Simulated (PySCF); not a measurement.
Vertical excitation energies

In(H2S)Et3, C₆H₁₇InS.
SMILES: `C[CH2][In](<-[SH2])([CH2]C)[CH2]C`

Computed with TDDFT B3LYP/def2-SVPD, vertical, gas phase, core orbitals frozen in the response, def2 core potentials past Kr in PySCF. The structure is a single PBE0-D3(BJ)/def2-SVP conformer in the gas phase; no vibrational or solvent corrections. Spin–orbit coupling is left out.

Q: Predict the UV-vis stick spectrum at this level.

A: 

```json
{"state": "S1", "λ (nm)": "274.5", "E (eV)": "4.52", "f": "0.0065", "|μ| (D)": "0.61", "main configurations (H = HOMO, L = LUMO)": "H→L (87%), H-1→L (11%)"}
{"state": "S2", "λ (nm)": "272.0", "E (eV)": "4.56", "f": "0.0034", "|μ| (D)": "0.44", "main configurations (H = HOMO, L = LUMO)": "H-1→L (87%), H→L (11%)"}
{"state": "S3", "λ (nm)": "261.0", "E (eV)": "4.75", "f": "0.0037", "|μ| (D)": "0.45", "main configurations (H = HOMO, L = LUMO)": "H→L+1 (85%), H→L+2 (12%)"}
{"state": "S4", "λ (nm)": "260.1", "E (eV)": "4.77", "f": "0.0021", "|μ| (D)": "0.34", "main configurations (H = HOMO, L = LUMO)": "H-1→L+1 (90%), H-1→L+2 (9%)"}
{"state": "S5", "λ (nm)": "259.0", "E (eV)": "4.79", "f": "0.0078", "|μ| (D)": "0.66", "main configurations (H = HOMO, L = LUMO)": "H→L+2 (83%), H→L+1 (13%)"}
{"state": "S6", "λ (nm)": "256.1", "E (eV)": "4.84", "f": "0.024", "|μ| (D)": "1.14", "main configurations (H = HOMO, L = LUMO)": "H-1→L+2 (86%), H-1→L+1 (9%)"}
{"state": "S7", "λ (nm)": "214.0", "E (eV)": "5.79", "f": "0.013", "|μ| (D)": "0.77", "main configurations (H = HOMO, L = LUMO)": "H→L+3 (64%), H-1→L+3 (14%), H→L+4 (12%)"}
{"state": "S8", "λ (nm)": "211.8", "E (eV)": "5.85", "f": "0.011", "|μ| (D)": "0.71", "main configurations (H = HOMO, L = LUMO)": "H-1→L+4 (79%), H-1→L+3 (13%)"}
{"state": "S9", "λ (nm)": "211.4", "E (eV)": "5.87", "f": "0.0088", "|μ| (D)": "0.63", "main configurations (H = HOMO, L = LUMO)": "H→L+3 (31%), H-1→L+3 (28%), H→L+4 (26%)"}
{"state": "S10", "λ (nm)": "210.4", "E (eV)": "5.89", "f": "0.021", "|μ| (D)": "0.96", "main configurations (H = HOMO, L = LUMO)": "H→L+4 (53%), H-1→L+3 (39%)"}
```

Triplets (Tamm–Dancoff): T1 4.45 eV, H→L (89%); T2 4.49 eV, H-1→L (89%); T3 4.53 eV, H→L+2 (86%); T4 4.56 eV, H-1→L+2 (88%).

The lowest singlet lies at 4.52 eV (274 nm, ultraviolet) and is weak; its leading configuration is HOMO→LUMO (87%). The most intense listed level is S6 at 4.84 eV (256 nm, f = 0.024), 0.32 eV above S1. Löwdin shares by element: HOMO (one of a set within 0.03 eV) carbon 56% or more, indium 17% (atoms not listed hold the other 27%); LUMO sulfur 36%, hydrogen 24% or more, indium 18% (atoms not listed hold the other 22%). The listed states span 1.37 eV, and the widest gap between neighbours is 0.95 eV (S6 to S7). Weighted by f, the mean energy of these states is 5.34 eV. Singlets were solved by full linear response, triplets in the Tamm–Dancoff approximation.

The TDDFT B3LYP/def2-SVPD run behind this (25 atoms in its input) needed 4.6 min (wall time) on one thread of AMD EPYC, with a peak memory of 1.5 GiB. The host was shared with other jobs.
